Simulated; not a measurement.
Reactions of H3InS2, SMILES `[SH][InH][SH]`.

Computed with an electronic-structure code on PBE0-D4/def2-TZVP structures; ΔE is electronic, products minus reactants. CBS: MP2 limit from def2 TZ/QZ plus the TZ coupled-cluster correction, frozen cores. This one scheme is used for every species. DFT in def2-TZVPP. Open shells (•) are unrestricted, without spin–orbit coupling. def2 core potentials past Kr. For Ge, In outer-core shells are correlated without core-valence functions, which leaves a few kJ/mol of doubt a bond. Scalar relativity is left out up to krypton. Each species was taken in one conformer, which may not be the lowest.

```csv
reaction,CCSD(T)/CBS(def2) (kJ/mol)
`[SH][InH][SH]` + `F[C](F)F`• → `[SH][In][SH]`• + `FC(F)F`,-171
`[SH][InH][SH]` + `[CH3][AlH][GeH3]` → `[CH3][In]([SH])[SH]` + `[AlH2][GeH3]`,?
`[SH][InH][SH]` + `CCC(=O)N(C)C` → `C[N](C)[InH][SH]` + `CCC(=O)S`,?
`[SH][InH][SH]` + `NB1CO1` → `[NH2][In]([SH])[SH]` + `B1CO1`,89
`[SH][InH][SH]` + `[CH3][GeH]([OH])[F]` → `[CH3][InH][SH]` + `[OH][GeH]([F])[SH]`,62
`[SH][InH][SH]` + `C[N](C)[Ge][Cl]` → `C[N](C)[InH][SH]` + `[SH][Ge][Cl]`,74
```

**Question.** Fill in the missing values. (Best estimate.)

**Answer.** The program gave: `[SH][InH][SH]` + `[CH3][AlH][GeH3]` → `[CH3][In]([SH])[SH]` + `[AlH2][GeH3]`: +13.0 kJ/mol; `[SH][InH][SH]` + `CCC(=O)N(C)C` → `C[N](C)[InH][SH]` + `CCC(=O)S`: +120.9 kJ/mol.

Largest T1 diagnostic: 0.018, for `[SH][In][SH]`•.

Wall times of runs on species here (4 to 18 atoms): PBE0-D4/def2-TZVPP single point (18 runs), 0.65 to 12 s each on 2 to 4 threads, plus one NVIDIA H100 GPU for 2 of the runs; PBE0-D4/def2-TZVP vibrational analysis (14 runs), 11 s to 8.3 min each on 2 to 4 threads. They ran on various AMD EPYC, Arm Neoverse and Intel Xeon processors (where recorded). Some hosts and some GPUs were shared, and the program was a development build.
